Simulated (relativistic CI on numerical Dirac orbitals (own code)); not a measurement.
**What each ingredient does to the levels of Ds60+**

Base calculation: Dirac-Coulomb-Breit CI, KLI orbitals optimised for each configuration, model QED (radiative potential, 1s self-energy scaled to tabulated hydrogen-like ionisation energies), unscaled Slater integrals.

CI space (outside the closed core [Ar] 3d10): 4s2 4p6 4d10 4f4, 4s2 4p6 4d10 4f3 5s, 4s2 4p5 4d10 4f5, 4s2 4p6 4d10 4f2 5s2, 4s 4p6 4d10 4f5, 4s2 4p6 4d10 4f2 5s 5p, 4s2 4p6 4d10 4f3 5d, 4s2 4p6 4d9 4f3 5s2, 4s2 4p6 4d10 4f2 5p2, 4s2 4p6 4d10 4f3 6s. Levels of other configurations are missing.

Variants: (1) only the first 3 configurations; (2) only the first configuration. Shifts of the energy above 4s2 4p6 4d10 4f4 3H_4, in cm⁻¹, for the lowest level and the first level of each name with at least 55 % of one term (blank where a level changes its place among those of its configuration and J or its character, or is not in the variant):

| Level | Base | Δ(1) | Δ(2) |
| --- | --- | --- | --- |
| 4s2 4p6 4d10 4f4 3H_4 | 0 | 0 | 0 |
| 4s2 4p6 4d10 4f4 3P_0 | 196967 | +62 | +2497 |
| 4s2 4p6 4d10 4f4 5I_5 | 279355 | -14 | -402 |
| 4s2 4p6 4d10 4f4 5F_1 | 329541 | -21 | +611 |
| 4s2 4p6 4d10 4f4 5D_1 | 464586 | +20 | +2665 |
| 4s2 4p6 4d10 4f4 5I_6 | 590665 | -20 | -497 |
| 4s2 4p6 4d10 4f4 5F_2 | 654331 | -19 | +575 |
| 4s2 4p6 4d10 4f4 3P_1 | 670457 | -21 | +1293 |
| 4s2 4p6 4d10 4f4 3M_9 | 671748 | -24 | -635 |
| 4s2 4p6 4d10 4f4 3L_8 | 678251 | -24 | -292 |
| 4s2 4p6 4d10 4f4 1N_10 | 727848 | -24 | +26 |
| 4s2 4p6 4d10 4f4 5D_0 | 796660 | +19 | +4051 |

At this charge energies of transitions that change n are usually good to better than 1 %, and those within a shell (Δn = 0) to a few per cent.

Ionisation energy from the two ground configurations alone: base 3809.17 eV.

LS names give the leading component of a level, which can be under half, so a name can repeat, a term be missing and a line seem to break the LS rules.

Cost: 3 timed runs behind this needed 0.08 to 1.4 s of wall time each, on one thread (processor not recorded).
